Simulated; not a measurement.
Values are calculated unless marked as measured or tabulated.
Species: Ta. Configuration: [Xe] 4f14 5d3 6s2 (the NIST ground configuration). Code: a radial shooting solver on a logarithmic mesh with Libxc functionals. Model: scalar-relativistic Kohn-Sham, XLYP, spin-unpolarised, spherical densities, finite nucleus; Fermi nuclear charge, rms radius 5.3507 fm.

Unscreened Slater integrals over Kohn-Sham orbitals (hartree). Empty in this configuration: 6p.

integral       value
F0(5d,5d)    0.40647
F2(5d,5d)    0.19923
F4(5d,5d)    0.12781
F0(5d,6s)    0.31294
G2(5d,6s)    0.10008
F0(5d,4f)    0.54737
F2(5d,4f)    0.11276
F4(5d,4f)   0.051505
G1(5d,4f)   0.045290
G3(5d,4f)   0.037593
G5(5d,4f)   0.028826
F0(5d,5p)    0.49970
F2(5d,5p)    0.22214
G1(5d,5p)    0.25232
G3(5d,5p)    0.15367
F0(5d,6p)    0.22295
F2(5d,6p)   0.069971
G1(5d,6p)   0.048557
G3(5d,6p)   0.033137
F0(6s,6s)    0.27296
F0(6s,4f)    0.36095
G3(6s,4f)  0.0097868
F0(6s,5p)    0.34437
G1(6s,5p)   0.024370
F0(6s,6p)    0.20917
G1(6s,6p)    0.11247
F0(4f,4f)     1.4499
F2(4f,4f)    0.69337
F4(4f,4f)    0.43592
F6(4f,4f)    0.31388
F0(4f,5p)    0.85052
F2(4f,5p)    0.27353
G2(4f,5p)    0.12699
G4(4f,5p)    0.10066
F0(4f,6p)    0.23973
F2(4f,6p)   0.017045
G2(4f,6p)  0.0039434
G4(4f,6p)  0.0035285
F0(5p,5p)    0.69606
F2(5p,5p)    0.37379
F0(5p,6p)    0.23364
F2(5p,6p)   0.038102
G0(5p,6p)  0.0062623
G2(5p,6p)  0.0081889
F0(6p,6p)    0.17719
F2(6p,6p)   0.091164

Derived for the open shells (J is the average intra-shell exchange parameter used in DFT+U). 5d: Racah B = F2/49 - 5 F4/441 = 0.002617 hartree, C = 35 F4/441 = 0.01014 hartree, C/B = 3.88, F4/F2 = 0.642, J = (F2 + F4)/14 = 0.02336 hartree.

The calculation behind this took 0.18 s (wall time) on one thread (processor not recorded).
